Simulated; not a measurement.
These are the eigenvalues of the occupied orbitals of an atom or ion with whole-number occupations (eV). All-electron calculation, Dirac Kohn-Sham, PBE, spin-unpolarised, spherical densities, finite nucleus; Fermi nuclear charge, rms radius of each element as measured or else 0.836 A^(1/3) + 0.57 fm. Program: a radial shooting solver on a logarithmic mesh with Libxc functionals.

orbital  eigenvalue
1s1/2     -211267.4
2s1/2     -43936.30
2p1/2     -43009.36
2p3/2     -29690.47
3s1/2     -12084.24
3p1/2     -11591.76
3p3/2     -8350.421
3d3/2     -7541.622
3d5/2     -7014.898
4s1/2     -3719.264
4p1/2     -3468.796
4p3/2     -2533.685
4d3/2     -2136.792
4d5/2     -1992.084
4f5/2     -1472.726
4f7/2     -1429.622
5s1/2     -1206.886
5p1/2     -1091.271
5p3/2     -815.2670
5d3/2     -644.5934
5d5/2     -606.3106
6s1/2     -455.3157
6p1/2     -409.2607
5f5/2     -401.3296
5f7/2     -392.4239
6p3/2     -336.4394

Which element is it, and in what charge state? The configuration may be excited. Open shells, if any, fill j = l - 1/2 first.

Answer. Z = 116, livermorium, charge +16: Lv16+ in [Rn] 5f14. The list shows which subshells hold electrons but not how many an open one holds; the 1s level, -7763.9 hartree, gives Z - s = 124.6 by -(Z - s)^2/2, which with screening and relativity narrows Z to a few neighbours, and the depths of the outer levels then fix element, charge and occupations together.

Time and hardware: the run behind this took 0.25 s on one thread (processor not recorded).
